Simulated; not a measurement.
As V, 29 electrons, occupied as [Ar] 3d10 4s1. All-electron calculation, scalar-relativistic Kohn-Sham, r2SCAN, spin-polarised, spherical densities, finite nucleus; open shells are filled with parallel spins first; meta-GGA in the generalised Kohn-Sham scheme; Fermi nuclear charge, rms radius 4.0968 fm. Program: a radial shooting solver on a logarithmic mesh with Libxc functionals.

Normalised radial functions P(r) = r R(r), r in bohr:

r           3s up  4s down
0.002935   0.1336   0.0484
0.003821   0.1674   0.0606
0.004976   0.2078   0.0752
0.006479   0.2545   0.0921
0.008437   0.3064   0.1109
0.0109     0.3587   0.1298
0.01419    0.4086   0.1478
0.01848    0.4445   0.1607
0.02406    0.4511   0.1629
0.03133    0.4085   0.1472
0.0408     0.2955   0.1059
0.05312    0.0975   0.0336
0.06862   -0.1699  -0.0636
0.08936   -0.4784  -0.1749
0.1164    -0.7228  -0.2608
0.1515    -0.7663  -0.2697
0.1973    -0.4928  -0.1587
0.2569     0.0965   0.0664
0.3345     0.8145   0.3195
0.4321     1.3300   0.4490
0.5626     1.4322   0.3378
0.7326     1.1202  -0.0219
0.954      0.6464  -0.4768
1.242      0.2669  -0.8098
1.617      0.0744  -0.8711
2.106      0.0134  -0.6615
2.721      0.0015  -0.3591
3.543      0.0001  -0.1269
4.613      0.0000  -0.0271
6.007      0.0000  -0.0031

3s up: eigenvalue -246.09 eV, 2 radial nodes at r = 0.0587, 0.248 bohr, <r> = 0.597 bohr, 90 % of the charge inside 0.891 bohr. 4s down (empty): eigenvalue -54.505 eV, 3 radial nodes at r = 0.0584, 0.240, 0.723 bohr, <r> = 1.68 bohr, 90 % of the charge inside 2.45 bohr.

The calculation behind this took 0.22 s of wall time on one thread of Arm Neoverse N1. The host was shared with other jobs.
